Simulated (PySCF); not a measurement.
Compound: Ag(en)(OH)2, C₂H₁₀AgN₂O₂ (doublet state).
Bonds: Ag1–N2, Ag1–N5, Ag1–O14, Ag1–O16, N2–C3, C3–C4, C4–N5. Hydrogens: H6, H7 on N2; H8, H9 on C3; H10, H11 on C4; H12, H13 on N5; H15 on O14; H17 on O16.

Theory: PySCF, PBE0-D3(BJ)/def2-SVP geometry optimisation, gas phase, def2 core potentials past Kr.

**Question.** Give the optimised bond lengths and angles.

**Answer.** 
```csv
bond,length (Å)
"Ag1–N2, Ag1–N5",2.328
"Ag1–O14, Ag1–O16",2.042
"N2–C3, C4–N5",1.453
N2–H6 and 3 like bonds,1.018
C3–C4,1.527
C3–H8 and 3 like bonds,1.104
"O14–H15, O16–H17",0.964
```

Bonds in one row agree within 0.01 Å and their mean is given. A selection of angles:
```csv
angle,degrees
N2–Ag1–N5,75.9
N2–Ag1–O14,165.4
N2–Ag1–O16,90.1
O14–Ag1–O16,104.1
Ag1–N2–C3,109.3
Ag1–N2–H6,107.1
Ag1–N2–H7,106.1
C3–N2–H6,112.7
H6–N2–H7,107.3
N2–C3–C4,110.7
N2–C3–H8,113.5
N2–C3–H9,107.9
C4–C3–H8,109.0
H8–C3–H9,106.6
Ag1–O14–H15,108.0
```

Torsions: N5–Ag1–N2–C3 -15° (synperiplanar); N2–Ag1–N5–C4 -15° (synperiplanar); Ag1–N2–C3–C4 41° (synclinal); N2–C3–C4–N5 -57° (synclinal); C3–C4–N5–Ag1 41° (synclinal); H17–O16–Ag1–N2 -178° (antiperiplanar). The mirror-image conformer, all signs reversed, is as good.

O14 (oxygen bonded to Ag and H) is bent (angle 108.0°). N2 (nitrogen bonded to Ag, C and 2 H) is distorted tetrahedral (angles from 106.1° to 114.0°). Ag1 (silver bonded to 2 N and 2 O) has angles from 75.9° to 165.4°.

Point group: C2 (tolerance 0.08 Å). No frequency check. ⟨S²⟩ = 0.760 (exact for a doublet: 0.75).

Neither the SCF state along the optimisation nor the shape of the open-shell metal species was proved the lowest: other solutions of the same spin, or a structure of lower symmetry, can lie below.

Run time: the PBE0-D3(BJ)/def2-SVP geometry optimisation behind this (17 atoms in its input) took 6.1 min (wall time) on one thread (processor not recorded).
